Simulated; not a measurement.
Consider the ligand exchange at the Si–C bond: `[SiH3]CC[SiH2]Cl` + HBr → `Cl[SiH2]Br` + `CC[SiH3]`.

Computed with an electronic-structure code on PBE0-D4/def2-TZVP structures; ΔE is electronic, products minus reactants. CCSD(T)/CBS adds triple-zeta CCSD(T) − MP2 to the extrapolated MP2 energy (def2 sets, frozen cores). Functionals use def2-TZVPP. For Br outer-core shells are correlated without core-valence functions, which leaves a few kJ/mol of doubt a bond. Scalar relativity is left out up to krypton. One conformer a species, not always the lowest.

Is it downhill or uphill in electronic energy at CCSD(T)/CBS, and by how much? (Estimate.)

The calculation gave: Downhill: ΔE = -23.1 kcal/mol.

What do these levels give: ωB97X-V, PBE, PBE0, MP2/def2-TZVPP, SCS-MP2/def2-TZVPP, MP2/def2-QZVPP? (An estimate is asked.)

The calculation gave: ωB97X-V -22.6, PBE -23.8, PBE0 -24.2, MP2/def2-TZVPP -23.0, SCS-MP2/def2-TZVPP -23.3, MP2/def2-QZVPP -23.6 kcal/mol.

Largest T1 diagnostic among the species: 0.010.

The D4 term adds +2.6 kcal/mol with B3LYP and +1.6 kcal/mol with PBE0; it sums over pairs of atoms, weighted by their polarisabilities, and B3LYP, whose exchange is more repulsive, gets the larger term. In def2-TZVPP, CCSD(T) changes the Hartree–Fock value by +5.1 kcal/mol (the triples alone add +0.5 kcal/mol) and MP2 changes it by +4.0 kcal/mol.

B3LYP here is the variant with VWN-RPA as its local correlation; programs differ in this.

Wall-clock times of runs on species here (2 to 14 atoms): PBE0-D4/def2-TZVPP single point (4 runs), 0.5 to 2.5 s each on 2 threads, plus one NVIDIA H100 GPU for one of the runs; PBE0-D4/def2-TZVP vibrational analysis (3 runs), 3.5 s to 1.7 min each on 2 threads. The processor was AMD EPYC 7R13 (where recorded). Some hosts and some GPUs were shared with other jobs. The program was a development build.
